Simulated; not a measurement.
`CS[CH2][ZnH]` + `C[SiH2]N` → `C[SiH2][NH][ZnH]` + `CSC` at 298.15 K and 1 bar (ligand exchange at a Zn–C bond).

Isolated molecules relaxed with PBE0-D4/def2-TZVP; ΔE leaves out vibrations. CCSD(T)/CBS is the MP2 limit (def2-TZVPP, def2-QZVPP) plus CCSD(T) − MP2 in def2-TZVPP, frozen cores. Scalar relativity is left out up to krypton. Each species was taken in one conformer, which may not be the lowest.

```tsv
species	CCSD(T)/CBS energy (Eh)	H − E (kJ/mol)	S (J/(mol·K))
`CS[CH2][ZnH]`	-2255.84623	207.3	346.4
`C[SiH2]N`	-386.08232	225.7	304.4
`C[SiH2][NH][ZnH]`	-2164.46335	220.6	357.3
`CSC`	-477.48821	214.0	283.0
```

H − E and S are ideal-gas, rigid-rotor, harmonic terms from PBE0-D4/def2-TZVP, for one conformer and one mirror image of each species. 1 Eh = 2625.50 kJ/mol, R = 8.31446 J/(mol·K).

By hand: ΔE, ΔH, ΔS and ΔG.

ΔE = (-2164.46335) + (-477.48821) − (-2255.84623) − (-386.08232) = -0.02301 Eh = -60.4 kJ/mol. Δ(H − E) = 220.6 + 214.0 − 207.3 − 225.7 = 1.6, so ΔH = -58.8 kJ/mol. ΔS = 357.3 + 283.0 − 346.4 − 304.4 = -10.5 J/(mol·K). ΔG = -58.8 − 298.15 × (-10.5)/1000 = -55.7 kJ/mol.

By hand: the equilibrium constant, and the temperature at which ΔG would vanish if ΔH and ΔS stayed fixed.

log₁₀ K = −ΔG/(RT ln 10) = 9.8. ΔG = 0 at ΔH/ΔS = 5600 K, far beyond where these terms or the molecules hold.

The number of gas molecules stays the same, so ΔS is small and ΔH decides. A doubt of 5 kJ/mol in ΔE shifts log₁₀ K by 0.9 here. Other conformers and mirror images would add mixing entropy, several J/(mol·K) or more a flexible species. Modes under 60 cm⁻¹, often nearly free rotors, make the harmonic entropy too high. These are equilibria of isolated gas molecules and say nothing of rates. Largest T1 diagnostic: 0.014 (customary marks: 0.02 for closed shells, 0.045 for open ones).

Wall-clock times of runs on species here (9 to 11 atoms): PBE0-D4/def2-TZVPP single point (4 runs), 2 to 3 s each on 2 to 4 threads; MP2/def2-QZVPP single point (2 runs), 12 to 18 s each on 2 threads; PBE0-D4/def2-TZVP relaxation (4 runs), 11 to 52 s each on 2 to 4 threads; CCSD(T)/def2-TZVPP single point (2 runs), 27 to 50 s each on 2 threads; PBE0-D4/def2-TZVP vibrational analysis (4 runs), 67 s to 2.6 min each on 2 to 4 threads. They ran on Arm Neoverse V2 or Intel Xeon Platinum 8488C (where recorded). Some hosts were shared, so the times are rough. The program was a development build.
